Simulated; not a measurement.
Reactions of `CCC(O)=S`.

Calculated with an electronic-structure code (gas phase, PBE0-D4/def2-TZVP geometries, no zero-point term in ΔE). CCSD(T)/CBS is the MP2 limit (def2-TZVPP, def2-QZVPP) plus CCSD(T) − MP2 in def2-TZVPP, frozen cores. This one scheme is used for every species. DFT in def2-TZVPP. One conformer a species, not always the lowest.

| reaction | CCSD(T)/CBS(def2) (eV) |
| --- | --- |
| `CCC(O)=S` + `SCc1ccccc1` → `CCSCc1ccccc1` + `OC=S` | 0.22 |
| `CCC(O)=S` + `OB(O)O` → `CCOB(O)O` + `OC=S` | ? |
| `CCC(O)=S` + `O[SiH](F)S[SiH2]Cl` → `CO[SiH](F)S[SiH2]Cl` + `CC(O)=S` | 0.32 |
| `CCC(O)=S` + `CO[SiH](F)S` → `CO[SiH](F)SC` + `CC(O)=S` | -0.17 |

Task: Fill in the missing values. (Estimate.)

Result: Computed: `CCC(O)=S` + `OB(O)O` → `CCOB(O)O` + `OC=S`: +0.69 eV.

Largest T1 diagnostic: 0.018, for `OC=S`.

Wall times of runs on species here: PBE0-D4/def2-TZVP vibrational analysis (4 runs), 22 s to 2.5 min each. They ran on 2 to 4 threads of various AMD EPYC, Arm Neoverse and Intel Xeon processors, plus one NVIDIA H100 GPU for one of the runs. Shared hosts and GPUs; development build.
